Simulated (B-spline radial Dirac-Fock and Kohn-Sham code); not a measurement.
**Binding energies of Pa⁸⁷⁺**

System: Pa⁸⁷⁺ in the configuration [He] 2s2; nuclear rms radius 5.6995 fm (A = 231).

Input file task.json (cfg lists n, l and occupation; rrms is the nuclear radius in fm):

```json
{"items": [{
  "Z": 91,
  "q": 87,
  "cfg": [[1, 0, 2], [2, 0, 2]],
  "A": 231,
  "rrms": 5.6995,
  "do": ["binding"]
}]}
```

Launch: `python xray_run.py task.json out`

Calculated with an atomic code on a B-spline grid, using relaxed Dirac-Fock hole states (ΔSCF) with Breit and QED corrections and a finite nucleus. The model has no electron correlation. Energies are counted from the vacuum level.

All terms are in eV, carry their sign (relaxation lowers the binding energy) and add up to the binding energy; ⟨r⟩ is the mean radius of the orbital in the initial state.

```
subshell  −ε (Koopmans)  relaxation    Gaunt  retardation  self-energy  vacuum polarisation  binding energy  ⟨r⟩ (bohr)
      1s       125646.1       -7.15  -353.12         4.00      -331.08                81.24        125040.0       0.014
      2s        31602.7       -0.43   -44.86         4.03       -58.39                13.68         31516.7       0.055
```

For the deepest level, K (1s), the Breit terms make up -0.279 % of the binding energy, QED -0.200 % and orbital relaxation -0.006 %.

Going to the tabulated ground configuration of the next ion removes an electron from L1 (2s), computed at 31516.7 eV. NIST lists 31520 ± 250 eV as the ionisation energy of this species (theoretical), +3.26 eV from the computed value, within the stated uncertainty.
